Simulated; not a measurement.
Reactions of `C=[N][GaH2]`.

Computed with an electronic-structure code on PBE0-D4/def2-TZVP structures; ΔE is electronic, products minus reactants. CBS: MP2 limit from def2 TZ/QZ plus the TZ coupled-cluster correction, frozen cores. This one scheme is used for every species. Functionals use def2-TZVPP. B3LYP here is the variant with VWN-RPA as its local correlation; programs differ in this. Elements past krypton have def2 core potentials. For Ga, I, Se outer-core shells are correlated without core-valence functions, which leaves a few kJ/mol of doubt a bond. Scalar relativity is left out up to krypton. Each species was taken in one conformer, which may not be the lowest. Close contacts that the SMILES don't draw, and that count in the energies: Ga···O 2.10 Å in `[CH3][Al]([OH])[Se][GaH2]`; O···B 1.75 Å in `BC(C)=O`; O···B 1.66 Å in `BC(=O)N=C`; Ga···O 2.21 Å in `OB[NH][GaH2]`.

```json
{"reaction": "`C=[N][GaH2]` + `[CH3][Al]([OH])[SeH]` → `[CH3][Al]([OH])[Se][GaH2]` + `C=N`", "CCSD(T)/CBS(def2) (kJ/mol)": "?"}
{"reaction": "`C=[N][GaH2]` + `BC(C)=O` → `[CH3][GaH2]` + `BC(=O)N=C`", "CCSD(T)/CBS(def2) (kJ/mol)": "30"}
{"reaction": "`C=[N][GaH2]` + `BNC` → `B[NH][GaH2]` + `C=NC`", "CCSD(T)/CBS(def2) (kJ/mol)": "-30"}
{"reaction": "`C=[N][GaH2]` + H₂ → `[GaH3]` + `C=N`", "CCSD(T)/CBS(def2) (kJ/mol)": "16"}
{"reaction": "`C=[N][GaH2]` + `CN(C)[SiH](N)F` → `C=[N][GaH][CH3]` + `CN[SiH](N)F`", "CCSD(T)/CBS(def2) (kJ/mol)": "-66"}
{"reaction": "`C=[N][GaH2]` + `NBO` → `OB[NH][GaH2]` + `C=N`", "CCSD(T)/CBS(def2) (kJ/mol)": "-12"}
{"reaction": "`C=[N][GaH2]` + `[CH3][Al]([Cl])[O][SiH3]` → `[SiH3][O][Al]([Cl])[GaH2]` + `C=NC`", "CCSD(T)/CBS(def2) (kJ/mol)": "?"}
{"reaction": "`C=[N][GaH2]` + `N#CO` → `N#C[O][GaH2]` + `C=N`", "CCSD(T)/CBS(def2) (kJ/mol)": "?"}
{"reaction": "`C=[N][GaH2]` + HI → `[GaH2][I]` + `C=N`", "CCSD(T)/CBS(def2) (kJ/mol)": "-114"}
{"reaction": "`C=[N][GaH2]` + `O[SiH](S)Cl` → `S[SiH](Cl)[O][GaH2]` + `C=N`", "CCSD(T)/CBS(def2) (kJ/mol)": "-65"}
```

(1) Fill in the missing values. (Best estimate.)

Largest T1 diagnostic: 0.018, for `BC(=O)N=C`.

## Answers

(1) Computed: `C=[N][GaH2]` + `[CH3][Al]([OH])[SeH]` → `[CH3][Al]([OH])[Se][GaH2]` + `C=N`: -125.9 kJ/mol; `C=[N][GaH2]` + `[CH3][Al]([Cl])[O][SiH3]` → `[SiH3][O][Al]([Cl])[GaH2]` + `C=NC`: +64.4 kJ/mol; `C=[N][GaH2]` + `N#CO` → `N#C[O][GaH2]` + `C=N`: -74.6 kJ/mol.

Wall times of runs on species here (2 to 15 atoms): PBE0-D4/def2-TZVPP single point (25 runs), 0.05 to 7 s each on 2 to 4 threads, plus one NVIDIA H100 GPU for 2 of the runs; CCSD(T)/def2-TZVPP single point (25 runs), 0.1 s to 4 min each on 2 to 4 threads, plus one NVIDIA H100 GPU for 2 of the runs; PBE0-D4/def2-TZVP relaxation (25 runs), 0.15 s to 3 min each on 2 to 4 threads, plus one NVIDIA H100 GPU for 2 of the runs; PBE0-D4/def2-TZVP vibrational analysis (23 runs), 0.15 s to 3.7 min each on 2 to 4 threads, plus one NVIDIA H100 GPU for one of the runs. They ran on various AMD EPYC, Arm Neoverse and Intel Xeon processors (where recorded). Some hosts and some GPUs were shared, and the program was a development build.
